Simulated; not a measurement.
Neutral meitnerium, configuration [Rn] 5f14 6d7 7s2 (a chosen configuration; the ground configuration is not known). All-electron calculation, scalar-relativistic Kohn-Sham, PBEsol, spin-polarised, spherical densities, finite nucleus; open shells are filled with parallel spins first (spin-orbit coupling, left out, can overturn this in heavy ions); Fermi nuclear charge, rms radius 6.02 fm (estimated from 0.836 A^(1/3) + 0.57 fm). Program: a radial shooting solver on a logarithmic mesh with Libxc functionals.

Normalised radial functions P(r) = r R(r), r in bohr:

r	6p down
0.001888	0.0136
0.003027	0.0273
0.004853	0.0531
0.00778	0.0979
0.01237	0.1610
0.01984	0.2173
0.0318	0.1792
0.05099	-0.0502
0.08109	-0.2941
0.13	-0.0316
0.2084	0.4106
0.3341	-0.2230
0.5314	-0.4559
0.852	0.7550
1.366	0.9592
2.19	0.3061
3.483	0.0307
5.583	0.0006
8.951	0.0000

6p down: eigenvalue -49.925 eV, 4 radial nodes at r = 0.0471, 0.133, 0.299, 0.647 bohr, <r> = 1.26 bohr, 90 % of the charge inside 1.80 bohr.

Time and hardware: the calculation behind this took 0.88 s (wall time) on one thread (processor not recorded).
